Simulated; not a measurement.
At3.75+, configuration [Hg] 6p(up 1.25, down 0) (fractional occupations, a model configuration). All-electron calculation, scalar-relativistic Kohn-Sham, PBE, spin-polarised, spherical densities, finite nucleus; Fermi nuclear charge, rms radius 5.5391 fm. Program: a radial shooting solver on a logarithmic mesh with Libxc functionals.

Normalised radial functions P(r) = r R(r), r in bohr:

r            5p up    6s up  6p down
0.0007922   0.0024   0.0389   0.0009
0.00124     0.0050   0.0528   0.0020
0.001941    0.0104   0.0697   0.0041
0.003013    0.0211   0.0876   0.0082
0.004716    0.0426   0.1019   0.0167
0.007382    0.0834   0.1020   0.0326
0.01155     0.1537   0.0711   0.0601
0.01808     0.2539  -0.0055   0.0993
0.02808     0.3404  -0.1098   0.1330
0.04395     0.2917  -0.1575   0.1136
0.06879    -0.0388  -0.0203  -0.0161
0.1077     -0.4543   0.2076  -0.1776
0.1672     -0.2335   0.0875  -0.0866
0.2616      0.5958  -0.3020   0.2352
0.4095      0.3237  -0.0029   0.0940
0.641      -0.9907   0.4789  -0.3919
0.9953     -1.1184  -0.1593  -0.1094
1.558      -0.3634  -0.8779   0.6557
2.438      -0.0337  -0.5688   0.7092
3.816      -0.0005  -0.1017   0.2300
5.925      0.0000  -0.0036   0.0183

5p up: eigenvalue -155.92 eV, 3 radial nodes at r = 0.0662, 0.190, 0.459 bohr, <r> = 0.894 bohr, 90 % of the charge inside 1.28 bohr. 6s up: eigenvalue -55.662 eV, 5 radial nodes at r = 0.0176, 0.0714, 0.184, 0.410, 0.927 bohr, <r> = 1.82 bohr, 90 % of the charge inside 2.59 bohr. 6p down (empty): eigenvalue -38.909 eV, 4 radial nodes at r = 0.0660, 0.189, 0.444, 1.06 bohr, <r> = 2.19 bohr, 90 % of the charge inside 3.13 bohr.

The run behind this took 0.24 s on one thread (processor not recorded).
